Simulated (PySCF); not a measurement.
Ligand series Co3+ H2O-NH3. All species are isolated molecules in the gas phase. One relaxed conformer stands for each flexible species; it need not be the lowest. Multiplicities are imposed; where one is given, others were not computed.

Level of theory: TPSSh-D3(BJ)/def2-TZVP // r2SCAN-D4/def2-SVP run with PySCF 2.14.0. 

```tsv
species	mean distance from the central atom to its bonded neighbours (Å)	charge on the central atom (meta-Löwdin) (e)	charge on the central atom (Mulliken) (e)
0 of 6 H2O replaced by NH3, multiplicity 1	?	?	0.41
0 of 6 H2O replaced by NH3, multiplicity 5 ([Co(H2O)6]3+ (near-degenerate quintet))	2.022	1.66	0.83
1 of 6 H2O replaced by NH3, multiplicity 5	2.047	1.62	0.78
2 of 6 H2O replaced by NH3, multiplicity 1 ([Co(H2O)4(NH3)2]3+ (lower singlet))	1.948	1.24	?
4 of 6 H2O replaced by NH3, multiplicity 1 ([Co(H2O)2(NH3)4]3+ (lower singlet))	1.978	1.12	0.22
4 of 6 H2O replaced by NH3, multiplicity 5 ([Co(H2O)2(NH3)4]3+ (excited quintet))	?	1.49	0.64
5 of 6 H2O replaced by NH3, multiplicity 1 ([Co(H2O)(NH3)5]3+ (lower singlet))	?	1.07	?
6 of 6 H2O replaced by NH3, multiplicity 1 ([Co(NH3)6]3+ (lower singlet))	2.004	1.02	0.07
```

Question: Some entries are withheld; supply them.

Answer: 
- 0 of 6 H2O replaced by NH3, multiplicity 1, mean distance from the central atom to its bonded neighbours (Å): 1.923
- 0 of 6 H2O replaced by NH3, multiplicity 1, charge on the central atom (meta-Löwdin) (e): 1.36
- 2 of 6 H2O replaced by NH3, multiplicity 1 ([Co(H2O)4(NH3)2]3+ (lower singlet)), charge on the central atom (Mulliken) (e): 0.32
- 4 of 6 H2O replaced by NH3, multiplicity 5 ([Co(H2O)2(NH3)4]3+ (excited quintet)), mean distance from the central atom to its bonded neighbours (Å): 2.123
- 5 of 6 H2O replaced by NH3, multiplicity 1 ([Co(H2O)(NH3)5]3+ (lower singlet)), mean distance from the central atom to its bonded neighbours (Å): 1.992
- 5 of 6 H2O replaced by NH3, multiplicity 1 ([Co(H2O)(NH3)5]3+ (lower singlet)), charge on the central atom (Mulliken) (e): 0.15
